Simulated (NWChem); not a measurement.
|  | SMILES | formula | geometry optimised at |
|---|---|---|---|
| A | c1cc2sccc2s1 | C6H4S2 | B3LYP/6-31G* (spherical d) |
| B | C#C[SiH3] | C2H4Si | PBE0/def2-SVP |
| C | [CH3][Al]([O][SiH3])[O][SiH3] | CH9AlO2Si2 | B3LYP/6-31G* (spherical d) |
| D | N[Si]F | SiNH2F, singlet | PBE0/def2-SVP |

Question: Rank by dipole moment, lowest first, as NWChem gives it at B3LYP/def2-SVP. Flexible species stand in one conformer each, which need not be the lowest.

Answer: A (0.00 D), B (0.40 D), C (0.98 D), D (2.53 D)
